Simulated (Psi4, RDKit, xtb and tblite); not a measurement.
Two geometries of SMILES C[Si](C)(C)[SiH2][SiH2]C(=O)O, relaxed at GFN2-xTB with one dihedral held; other torsions can differ between them too.

Structure A

```
23

C     -2.7929     1.4086     0.3079
Si    -1.0504     0.7441    -0.1217
C      0.0885     2.2453    -0.4457
C     -1.1801    -0.2675    -1.7370
Si    -0.1895    -0.5945     1.6022
Si     1.2532    -2.2833     0.9323
C      2.7096    -1.4316     0.0379
O      3.8783    -1.4629     0.3272
O      2.2679    -0.7110    -1.0138
H     -2.7726     2.0115     1.2108
H     -3.4900     0.5933     0.4773
H     -3.1993     2.0257    -0.4890
H      0.1849     2.8683     0.4388
H      1.0848     1.9172    -0.7255
H     -0.2860     2.8734    -1.2494
H     -1.8516    -1.1136    -1.6220
H     -0.2083    -0.6560    -2.0259
H     -1.5521     0.3338    -2.5620
H     -1.2694    -1.2369     2.3747
H      0.4872     0.2381     2.6160
H      1.8840    -3.1682     1.9153
H      0.6770    -3.1531    -0.1031
H      3.0099    -0.2812    -1.4740
```

Structure B

```
23

C     -2.8139     1.2916     0.2515
Si    -0.9904     0.8078    -0.0691
C      0.0033     2.4204    -0.3267
C     -0.9388    -0.1956    -1.6967
Si    -0.1138    -0.4747     1.6865
Si     1.2017    -2.2733     1.0560
C      2.5393    -1.5662    -0.1240
O      3.4205    -2.1746    -0.6732
O      2.3950    -0.2359    -0.2988
H     -2.9106     1.8756     1.1619
H     -3.4386     0.4103     0.3632
H     -3.2258     1.8828    -0.5620
H     -0.0689     3.0698     0.5409
H      1.0547     2.2016    -0.4838
H     -0.3486     2.9827    -1.1877
H     -1.5305    -1.1035    -1.6200
H      0.0768    -0.4891    -1.9448
H     -1.3264     0.3750    -2.5361
H     -1.1910    -1.0163     2.5382
H      0.6451     0.3700     2.6279
H      1.9776    -3.0194     2.0548
H      0.5345    -3.3060     0.2517
H      3.0811     0.1137    -0.8942
```

Which is lower in energy at the level Psi4 1.11 with PBE0-D3(BJ)/def2-SVP // GFN2-xTB, and by how much?

A is lower, by 3.68 kJ/mol (dihedral Si5–Si6–C7–O8: 120° in A, 180° in B).

E(B) − E(A) in kJ/mol at the other levels, on the same two geometries: GFN2-xTB (xtb and tblite) 2.59; MMFF94 // GFN2-xTB (RDKit) 8.05; PBE0/def2-SVP // GFN2-xTB (Psi4) 4.26.
